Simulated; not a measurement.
Geometry optimisation, DFT PBE, scalar-relativistic, plane waves, PAW.

Input:

```yaml
crystal:
  lattice:
    - [7.4, 0.0, 0.0]
    - [-3.7, 6.408588, 0.0]
    - [0.0, 0.0, 15.9]
  atoms:
    - { symbol: Sn, position: [0.0, 0.0, 0.1540881] }
    - { symbol: S, position: [0.3333333, 0.1666667, 0.245283] }
    - { symbol: S, position: [0.1666667, 0.3333333, 0.0628931] }
    - { symbol: Sn, position: [0.0, 0.5, 0.1540881] }
    - { symbol: S, position: [0.3333333, 0.6666667, 0.245283] }
    - { symbol: S, position: [0.1666667, 0.8333333, 0.0628931] }
    - { symbol: Sn, position: [0.5, 0.0, 0.1540881] }
    - { symbol: S, position: [0.8333333, 0.1666667, 0.245283] }
    - { symbol: S, position: [0.6666667, 0.3333333, 0.0628931] }
    - { symbol: Sn, position: [0.5, 0.5, 0.1540881] }
    - { symbol: S, position: [0.8333333, 0.6666667, 0.245283] }
    - { symbol: S, position: [0.6666667, 0.8333333, 0.0628931] }
    - { symbol: C, position: [0.6151002, 0.1871826, 0.318239], spin: 1.0 }
    - { symbol: F, position: [0.5125213, 0.2921332, 0.3307862] }
    - { symbol: F, position: [0.5101541, -0.0203423, 0.3307862] }
    - { symbol: F, position: [0.8226251, 0.2897569, 0.3307862] }
magnetization:
  spin_polarized: true
basis:
  ecutwfc: 420.0
kpoints:
  mp_grid: { grid: [2, 2, 1] }
hamiltonian:
  xc: pbe
  pseudopotentials: { kind: paw, paw: { folder: soft_1 } }
scf:
  occupations: { method: gaussian, width: 0.05 }
  lower_state_search: "off"
relax:
  f_tol: 0.03
  max_steps: 60
  adjacent_minimum: "off"
```

Launched with:

```bash
$ dft run input.yaml --threads 4 --pin off --max-ram 10240MiB --backend cpu --events-out ev --progress --plain --runs-dir out
```

Problem. Where does it end, and by what steps?

Solution. It converged. The force dipped under the threshold on the way, but the program's further checks kept it going. Limits of this set-up: coarse k mesh, slab without dipole correction. After 32 steps the energy has fallen by 11.696 eV; F14 moved furthest, 1.60 Å. The start is strongly strained (largest force component 12 eV/Å), so its close contacts needn't be bonds. Parted: S2–F14 (1.80 → 3.62 Å), S8–F16 (1.66 → 2.65 Å).

| step | energy less start (eV) | largest force component (eV/Å) | accepted |
| --- | --- | --- | --- |
| 0 | 0.0000 | 11.974 | yes |
| 2 | -7.3524 | 3.108 | yes |
| 4 | -9.6830 | 2.295 | yes |
| 6 | -10.5656 | 0.498 | yes |
| 8 | -11.1519 | 1.065 | yes |
| 10 | -11.5317 | 0.379 | yes |
| 12 | -11.6366 | 0.246 | yes |
| 14 | -11.6634 | 0.169 | yes |
| 16 | -11.6668 | 0.024 | yes |
| 18 | -11.6669 | 0.009 | yes |
| 20 | -11.6466 | 0.276 | no |
| 22 | -11.6675 | 0.027 | yes |
| 24 | -11.6689 | 0.055 | yes |
| 26 | -11.5815 | 0.482 | no |
| 28 | -11.6820 | 0.108 | yes |
| 30 | -11.6943 | 0.070 | yes |
| 32 | -11.6961 | 0.025 | yes |

```xyz
16
Lattice="7.4000 0.0000 0.0000 -3.7000 6.4086 0.0000 0.0000 0.0000 15.9000" Properties=species:S:1:pos:R:3
Sn -0.339 -0.006 2.148
S 1.428 1.082 3.714
S -0.500 2.187 0.767
Sn -2.271 3.373 2.144
S -0.495 4.309 3.698
S -2.268 5.370 0.586
Sn 3.198 -0.005 2.155
S 5.131 1.134 3.748
S 3.354 2.189 0.769
Sn 1.426 3.243 2.250
S 3.352 4.313 3.695
S 1.428 5.402 0.744
C 5.124 1.076 5.607
F 4.075 1.755 6.093
F 5.044 -0.199 6.024
F 6.249 1.617 6.097
```

Whether the end is a true minimum wasn't checked by a vibrational analysis.

Time of the run: 6 min on 4 threads of Arm Neoverse V1, on a shared host, peak memory 1.7 GiB.
